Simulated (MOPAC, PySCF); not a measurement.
C$_{4}$H$_{5}$N, SMILES `N#CC1CC1`, neutral singlet in the gas phase. 

Cartesian coordinates (Å):
```xyz
10

N      2.7888    -0.3062    -0.0186
C      1.6611    -0.2961     0.2373
C      0.2604    -0.2775     0.5422
C     -0.7407    -0.4758    -0.5803
C     -0.5881     0.8746     0.0381
H      0.0102    -0.6926     1.5106
H     -1.6187    -1.0609    -0.3413
H     -0.3380    -0.6319    -1.5717
H     -1.3599     1.2301     0.7076
H     -0.0811     1.6421    -0.5305
```
Charge 0, multiplicity 1.

All levels are single points at this geometry (TPSSh-D3(BJ)/def2-TZVP); Pople sets use spherical d functions. Orbital energies aren't observables, and empty levels follow the basis.

```json
[
 {"level": "PBE-D3(BJ)/def2-TZVP in PySCF", "HOMO (eV)": "-7.25", "LUMO (eV)": "-0.54", "gap (eV)": "6.71", "dipole (D)": "4.31", "vertical IE, Delta-SCF (eV)": "–"},
 {"level": "TPSSh-D3(BJ)/def2-TZVP in PySCF", "HOMO (eV)": "-7.76", "LUMO (eV)": "0.07", "gap (eV)": "7.83", "dipole (D)": "4.37", "vertical IE, Delta-SCF (eV)": "–"},
 {"level": "B3LYP/3-21G in PySCF", "HOMO (eV)": "-8.04", "LUMO (eV)": "1.10", "gap (eV)": "9.14", "dipole (D)": "3.92", "vertical IE, Delta-SCF (eV)": "–"},
 {"level": "B3LYP/6-311+G** in PySCF", "HOMO (eV)": "-8.32", "LUMO (eV)": "-0.31", "gap (eV)": "8.00", "dipole (D)": "4.43", "vertical IE, Delta-SCF (eV)": "–"},
 {"level": "BP86/6-31G* in PySCF", "HOMO (eV)": "-7.03", "LUMO (eV)": "-0.12", "gap (eV)": "6.90", "dipole (D)": "4.15", "vertical IE, Delta-SCF (eV)": "–"},
 {"level": "PBE/6-31G* in PySCF", "HOMO (eV)": "-6.93", "LUMO (eV)": "-0.03", "gap (eV)": "6.90", "dipole (D)": "4.12", "vertical IE, Delta-SCF (eV)": "10.32"},
 {"level": "SVWN5/6-31G* in PySCF", "HOMO (eV)": "-7.08", "LUMO (eV)": "-0.24", "gap (eV)": "6.85", "dipole (D)": "4.20", "vertical IE, Delta-SCF (eV)": "10.54"},
 {"level": "HF/3-21G in PySCF", "HOMO (eV)": "-11.25", "LUMO (eV)": "5.45", "gap (eV)": "16.71", "dipole (D)": "4.27", "vertical IE, Delta-SCF (eV)": "–"},
 {"level": "HF/6-31G* in PySCF", "HOMO (eV)": "-11.24", "LUMO (eV)": "5.05", "gap (eV)": "16.29", "dipole (D)": "4.48", "vertical IE, Delta-SCF (eV)": "–"},
 {"level": "HF/STO-3G in PySCF", "HOMO (eV)": "-9.86", "LUMO (eV)": "9.06", "gap (eV)": "18.92", "dipole (D)": "3.30", "vertical IE, Delta-SCF (eV)": "–"},
 {"level": "AM1 in MOPAC", "HOMO (eV)": "-11.49", "LUMO (eV)": "1.39", "gap (eV)": "12.88", "dipole (D)": "3.00", "vertical IE, Delta-SCF (eV)": "–"},
 {"level": "PM3 in MOPAC", "HOMO (eV)": "-11.58", "LUMO (eV)": "1.11", "gap (eV)": "12.69", "dipole (D)": "3.29", "vertical IE, Delta-SCF (eV)": "–"},
 {"level": "PM6 in MOPAC", "HOMO (eV)": "-11.74", "LUMO (eV)": "0.85", "gap (eV)": "12.59", "dipole (D)": "3.68", "vertical IE, Delta-SCF (eV)": "–"}
]
```
